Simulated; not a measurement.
Values are calculated unless marked as measured or tabulated.
Effect of the nuclear size on the fermium ion Fm+, [Rn] 5f12 7s1. Level of theory: Dirac Kohn-Sham, relativistic LDA (MacDonald-Vosko exchange, VWN5 correlation), spin-unpolarised, spherical densities, finite nucleus; open shells are shared between the two j in proportion to 2j + 1; Fermi nuclear charge, rms radius 5.89 fm (a radial shooting solver on a logarithmic mesh with Libxc functionals). The rms radius is varied about that value; shifts are against it.

| rms radius (fm) | total energy shift (eV) | density at nucleus (e/bohr^3) | 1s1/2 shift (meV) | 2s1/2 shift (meV) | 5p1/2 shift (meV) | 6s1/2 shift (meV) | 6p1/2 shift (meV) | 7s1/2 shift (meV) | 7p1/2 (empty) shift (meV) |
|---|---|---|---|---|---|---|---|---|---|
| 4.7611 | -278 | 1.382e+07 | -104000 | -19200 | -32.0 | -67.8 | -2.99 | -5.79 | 0.912 |
| 5.3261 | -141 | 1.279e+07 | -52700 | -9700 | -16.2 | -34.3 | -1.52 | -2.93 | 0.460 |
| 5.8852 | 0 | 1.194e+07 | 0.000 | 0.000 | 0.000 | 0.000 | 0.000 | 0.000 | 0.000 |
| 6.1912 | 78.9 | 1.153e+07 | 29500 | 5430 | 9.13 | 19.2 | 0.858 | 1.64 | -0.257 |
| 6.6915 | 211 | 1.092e+07 | 78800 | 14500 | 24.4 | 51.1 | 2.30 | 4.37 | -0.685 |

Slopes of the eigenvalues against <r^2> in GHz/fm^2, as finite differences over the two radii next to the reference (eigenvalue slopes, not the field-shift constants of lines): 1s1/2 2000000, 2s1/2 367000, 5p1/2 615, 6s1/2 1300, 6p1/2 57.7, 7s1/2 111, 7p1/2 (empty) -17.4.

Timing: 5 timed runs behind this took 0.22 to 0.25 s of wall time each (median 0.23 s), on one thread (processor not recorded).
